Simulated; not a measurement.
Values are calculated unless marked as measured or tabulated.
Species: Co XIV. Configuration: [He] 2s2 2p5 3s2 3p3 (not the ground configuration).

Code: a radial shooting solver on a logarithmic mesh with Libxc functionals. Model: scalar-relativistic Kohn-Sham, PBEsol, spin-polarised, spherical densities, finite nucleus; open shells are filled with parallel spins first; Fermi nuclear charge, rms radius 3.7875 fm.

Energy parts (hartree):
| part | energy |
|---|---|
| total | -1287.36643 |
| kinetic | 1305.56570 |
| electron-nucleus | -2858.51317 |
| Hartree | 309.97896 |
| exchange-correlation | -44.39791 |

Orbitals (lengths in bohr, moments of r in powers of bohr; r(90%) holds 90 % of the orbital's charge):
| orbital | occ. | eigenvalue (hartree) | <r> | r(90%) |
|---|---|---|---|---|
| 1s up | 1 | -296.5901 | 0.05621 | 0.100 |
| 1s down | 1 | -296.3315 | 0.05617 | 0.100 |
| 2s up | 1 | -49.18577 | 0.2505 | 0.387 |
| 2s down | 1 | -48.84874 | 0.2507 | 0.387 |
| 2p up | 3 | -44.80589 | 0.2190 | 0.357 |
| 2p down | 2 | -44.38871 | 0.2195 | 0.357 |
| 3s up | 1 | -16.28192 | 0.6524 | 0.949 |
| 3s down | 1 | -15.87387 | 0.6568 | 0.957 |
| 3p up | 3 | -14.89621 | 0.6445 | 0.955 |
| 3p down | 0 | -14.48448 | 0.6498 | 0.966 |

The highest occupied level is 3p up at -405.35 eV. Spin moment in Bohr magnetons: 4. The spin density at the nucleus is -2.400 e/bohr^3 (1s -9.168, 2s 4.137, 3s 2.631). The electron density at the nucleus is 1.751e+04 e/bohr^3 (large components only). The density falls to 0.001 e/bohr^3 at r = 1.61 bohr. Summed over all electrons, <r^2> = 2.859 bohr^2, which gives a Langevin (diamagnetic) susceptibility term of -2.26 x 10^-6 cm^3/mol.

Cost: the calculation behind this took 0.08 s (wall time) on one thread (processor not recorded).
